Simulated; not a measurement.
Geometry optimisation, RKS B3LYP-D4/def2-SVP.

input.yaml

```yaml
crystal:
  periodic: [false, false, false]
  atoms:
    - { symbol: B, position_ang: [-0.8788, 1.8014, -0.0764] }
    - { symbol: Si, position_ang: [-0.5257, 0.105, 0.6694] }
    - { symbol: C, position_ang: [0.6588, -0.7834, -0.4459] }
    - { symbol: O, position_ang: [0.06903, -1.04412, -1.71117] }
    - { symbol: H, position_ang: [-1.4021, 1.9152, -1.1835] }
    - { symbol: H, position_ang: [-0.69, 2.8433, 0.5234] }
    - { symbol: H, position_ang: [0.0927, 0.2842, 2.0106] }
    - { symbol: H, position_ang: [-1.7205, -0.6627, 0.769] }
    - { symbol: H, position_ang: [1.54988, -0.24432, -0.52325] }
    - { symbol: H, position_ang: [0.84334, -1.81764, -0.00577] }
    - { symbol: H, position_ang: [0.69503, -1.45298, -2.26202] }
basis:
  gaussian: { orbitals: def2-SVP }
hamiltonian:
  xc: b3lyp
  dispersion: d4
relax:
  f_tol: 0.015
  max_steps: 40
output:
  orbitals: {}
```

Run as:

```bash
$ dft run input.yaml --threads 2 --pin off --max-ram 3072MiB --backend cpu --events-out ev --progress --plain --runs-dir out
```

Question: Where does it end, and by what steps?

Answer: It did not converge within its limit. After 39 steps the energy has fallen by 0.562 eV; H6 moved furthest, 2.08 Å.

```tsv
step	energy less start (eV)	largest force component (eV/Å)	accepted
0	0.0000	3.389	yes
2	-0.4645	0.333	yes
4	-0.4776	0.076	yes
6	-0.4802	0.016	yes
8	-0.4817	0.067	yes
10	-0.4823	0.113	yes
12	-0.4886	0.142	yes
14	-0.4926	0.312	no
16	-0.4957	0.047	yes
18	-0.4984	0.158	yes
20	-0.5009	0.181	yes
22	-0.5100	0.098	yes
24	-0.5139	0.051	yes
26	-0.5136	0.260	no
28	-0.5207	0.079	yes
30	-0.5239	0.165	yes
32	-0.5290	0.244	yes
34	-0.5320	0.156	yes
36	-0.5397	0.149	yes
38	-0.5489	0.248	yes
39	-0.5617	0.369	yes
```

```xyz
11
Properties=species:S:1:pos:R:3
B -0.854 1.577 -0.362
Si -0.327 0.131 0.967
C 0.536 -0.893 -0.401
O -0.215 -0.485 -1.561
H -0.004 2.378 -0.705
H -1.985 1.779 -0.706
H 0.647 0.496 2.046
H -1.439 -0.644 1.594
H 1.596 -0.583 -0.485
H 0.518 -1.994 -0.258
H 0.216 -0.816 -2.366
```

Run time: 83 s on 2 threads of Arm Neoverse V1 (shared host), peak memory 0.17 GiB.
